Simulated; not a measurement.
Values are calculated unless marked as measured or tabulated.
Kinetic energies: the exact non-interacting value of the Kohn-Sham orbitals and orbital-free approximations, as 100 (|E| - |E exact|)/|E exact|, negative where the magnitude is too small. Species: Bk4+ [Rn] 5f7; Cu+ [Ar] 3d10; Rb4+ [Ar] 3d10 4s2 4p3; Sc3+ [Ar]. Code: a radial shooting solver on a logarithmic mesh with Libxc functionals. Model: non-relativistic Kohn-Sham, r2SCAN, spin-polarised, spherical densities, point nucleus; meta-GGA in the generalised Kohn-Sham scheme. Every spin shell is full or empty, so the densities are truly spherical. Functionals are evaluated on that one density, not self-consistently.

exact (hartree): Bk4+ 29096.6; Cu+ 1639.05; Rb4+ 2934.14; Sc3+ 758.303
Thomas-Fermi: Bk4+ -4.32; Cu+ -6.43; Rb4+ -5.82; Sc3+ -6.87
von Weizsacker: Bk4+ -66.80; Cu+ -50.03; Rb4+ -53.93; Sc3+ -43.94
TF + vW: Bk4+ +28.88; Cu+ +43.54; Rb4+ +40.26; Sc3+ +49.19
TF + vW/5: Bk4+ +2.32; Cu+ +3.56; Rb4+ +3.40; Sc3+ +4.34
LC94: Bk4+ +0.05; Cu+ -0.12; Rb4+ +0.06; Sc3+ +0.09
APBEK: Bk4+ +0.07; Cu+ -0.03; Rb4+ +0.13; Sc3+ +0.20
revAPBEK: Bk4+ +0.19; Cu+ +0.22; Rb4+ +0.35; Sc3+ +0.51
Perdew 92: Bk4+ -0.62; Cu+ -0.87; Rb4+ -0.69; Sc3+ -0.63
LKT: Bk4+ +14.83; Cu+ +23.70; Rb4+ +21.67; Sc3+ +27.60
PG1: Bk4+ +11.55; Cu+ +18.79; Rb4+ +17.13; Sc3+ +22.17
Ernzerhof: Bk4+ -0.44; Cu+ -0.48; Rb4+ -0.35; Sc3+ -0.11

Run times: 4 timed runs behind this needed 0.25 to 0.58 s of wall time each, on one thread (processor not recorded).
